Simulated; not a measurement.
Results of a calculation; reference values are marked as such.
Task: The polonium ion Po+, [Hg] 6p3. Code: a radial shooting solver on a logarithmic mesh with Libxc functionals. Model: non-relativistic Kohn-Sham, PBE, spin-polarised, spherical densities, point nucleus. Every spin shell is full or empty, so the densities are truly spherical. Functionals are evaluated on that one density, not self-consistently. Rank these orbital-free kinetic functionals by their error against the exact value of the orbitals, and give that value: Thomas-Fermi, TF + vW, APBEK, revAPBEK, Perdew 92, Pearson, LKT, DePristo-Kress.

Result: Exact: 20675.3 hartree. From best to worst, with 100 (|E| - |E exact|)/|E exact| (equal figures are ties): APBEK +0.06, DePristo-Kress -0.19, revAPBEK +0.19, Perdew 92 -0.66, Pearson -0.81, Thomas-Fermi -4.53, LKT +15.63, TF + vW +30.29.

Run time: the calculation behind this needed 0.45 s on one thread (processor not recorded).
